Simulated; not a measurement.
Coupled-cluster diagnostics for C10H16, a cluster cut from cubic diamond.

Geometry of the singlet (PBE-D4/def2-SVP):

```xyz
26

C     0.6166   -0.5914   -1.2869
C     0.6511   -0.6622    1.2343
C    -1.5209   -0.2697    0.0133
C     0.2532    1.5233    0.0393
C    -0.9022   -0.8590   -1.2706
C    -0.8677   -0.9297    1.2447
C     1.2647   -1.2507   -0.0524
C     0.8677    0.9297   -1.2447
C     0.9023    0.8591    1.2705
C    -1.2647    1.2507    0.0526
H     1.0602   -1.0169   -2.2127
H     1.1196   -1.1385    2.1224
H    -2.6151   -0.4637    0.0228
H     0.4353    2.6192    0.0676
H    -1.0975   -1.9524   -1.3211
H    -1.3791   -0.4056   -2.1668
H    -1.0623   -2.0243    1.2390
H    -1.3196   -0.5278    2.1776
H     1.1078   -2.3511   -0.0811
H     2.3636   -1.0823   -0.0628
H     1.9595    1.1372   -1.2763
H     0.4222    1.4149   -2.1405
H     1.9948    1.0651    1.2835
H     0.4823    1.2931    2.2040
H    -1.7482    1.7417   -0.8200
H    -1.7236    1.6914    0.9644
```

Correlated methods freeze 10 core orbitals.

(1) Estimate the CCSD(T) correlation energy, the shares of MP2 and (T), T1 and the reference's ⟨S²⟩ for: charge 0, singlet, own geometry in def2-TZVP; and the rough time on 2 threads of AMD EPYC 7R13 on a shared host and a share (18 GiB) of an NVIDIA H100 80GB HBM3.

Results:

(1) 
| state | basis | correlation (eV) | MP2 share (%) | (T) share (%) | T1 | ⟨S²⟩ (pure) | wall time |
| --- | --- | --- | --- | --- | --- | --- | --- |
| charge 0, singlet, own geometry | def2-TZVP | -49.525 | 91.2 | 4.3 | 0.010 | 0.00 (0.00) | 43 s |
Customary marks for T1 are 0.02 (closed shells), 0.045 (open shells) and about 0.05 (3d metals). T1 stays under 0.02 throughout.
